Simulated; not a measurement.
All-electron atom: Th+ in [Rn] 7s2 7p1 (not the ground configuration). Calculated with a radial shooting solver on a logarithmic mesh with Libxc functionals: Dirac Kohn-Sham, LDA (Slater exchange, Perdew-Wang correlation), spin-unpolarised, spherical densities, point nucleus; open shells are shared between the two j in proportion to 2j + 1.

X-ray form factor f0, the Fourier transform of the density (f0(0) = 89):

sin(theta)/lambda (1/angstrom)  f0 (electrons)
0.05                                    87.290
0.1                                     83.412
0.15                                    79.122
0.2                                     74.971
0.25                                    70.955
0.3                                     67.102
0.4                                     60.148
0.5                                     54.249
0.6                                     49.161
0.8                                     40.805
1                                       34.411
1.25                                    28.261
1.5                                     23.455
2                                       17.176

Time and hardware: the calculation behind this took 0.22 s of wall time on one thread (processor not recorded).
